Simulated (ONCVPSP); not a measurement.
# Cutoff test, La (Z = 57), ONCV

- Element: La
- Generator: ONCVPSP 4.0.1
- Type: optimised norm-conserving Vanderbilt (ONCV)
- Functional: PBEsol
- Relativity: scalar-relativistic
- Frozen core: [Kr] 4d10
- Valence charge: 11
- Reference configuration: 5s2 5p6 5d1 6s1 (charge +1)
- Partial waves: 5s+6s: rc 2.70 bohr, ncon 4, nbas 8, qcut 4.4 1/bohr, 3 projectors, debl 1.9 Ha; 5p: rc 2.75 bohr, ncon 4, nbas 7, qcut 4.5 1/bohr, 2 projectors, debl 1.7 Ha; 5d: rc 3.25 bohr, ncon 3, nbas 8, qcut 5.5 1/bohr, 2 projectors, debl 2.8 Ha; f scattering state at 0.43 Ha: rc 3.30 bohr, ncon 4, nbas 8, qcut 3.8 1/bohr, 2 projectors, debl 3.6 Ha
- Local potential: polynomial inside 1.80 bohr (lpopt 5, dvloc0 0 Ha)
- Core correction: Teter function, fcfact 5, rcfact 1.55

In the f channel the program set the typed energies aside and used -0.376, 3.224 Ha.

Question: For each optimised wave give the share of its norm inside rc, the residual kinetic energy above qcut (Ha) and the cutoffs (Ha) for errors of 10, 1, 0.1 and 0.01 mHa per electron.

Answer:

```json
{"wave": "5s", "norm inside rc": "0.973", "residual KE": "3.6e-06", "10 mHa": "3.2", "1 mHa": "6.3", "0.1 mHa": "7.9", "0.01 mHa": "9.3"}
{"wave": "6s", "norm inside rc": "0.127", "residual KE": "1.2e-05", "10 mHa": "2.2", "1 mHa": "6.4", "0.1 mHa": "8.2", "0.01 mHa": "9.9"}
{"wave": "s projector 3", "norm inside rc": "0.147", "residual KE": "3.5e-04", "10 mHa": "6.3", "1 mHa": "8.6", "0.1 mHa": "13.6", "0.01 mHa": "32.8"}
{"wave": "5p", "norm inside rc": "0.925", "residual KE": "1.5e-06", "10 mHa": "3.7", "1 mHa": "4.9", "0.1 mHa": "5.8", "0.01 mHa": "8.0"}
{"wave": "p projector 2", "norm inside rc": "0.173", "residual KE": "5.0e-05", "10 mHa": "3.8", "1 mHa": "5.2", "0.1 mHa": "9.2", "0.01 mHa": "21.7"}
{"wave": "5d", "norm inside rc": "0.721", "residual KE": "4.3e-10", "10 mHa": "4.4", "1 mHa": "6.2", "0.1 mHa": "7.7", "0.01 mHa": "9.1"}
{"wave": "d projector 2", "norm inside rc": "0.146", "residual KE": "9.4e-09", "10 mHa": "6.3", "1 mHa": "8.3", "0.1 mHa": "9.5", "0.01 mHa": "10.8"}
{"wave": "f projector 1", "norm inside rc": "0.987", "residual KE": "1.4e-02", "10 mHa": "7.9", "1 mHa": "22.8", "0.1 mHa": "28.1", "0.01 mHa": "43.8"}
{"wave": "f projector 2", "norm inside rc": "0.180", "residual KE": "2.9e-02", "10 mHa": "12.8", "1 mHa": "29.9", "0.1 mHa": "35.5", "0.01 mHa": "49.7"}
```

The occupied waves need 6.4 Ha and 8.2 Ha for 1 and 0.1 mHa. The cutoffs count occupied waves only; projector 2 of the f channel, the hardest unoccupied one, needs 30 Ha at the loose tolerance. Note: no bound ghost flagged; GHOST(+) flagged for s at 115.2 eV.

The ONCVPSP run behind this took 7.3 s on one thread (processor not recorded).
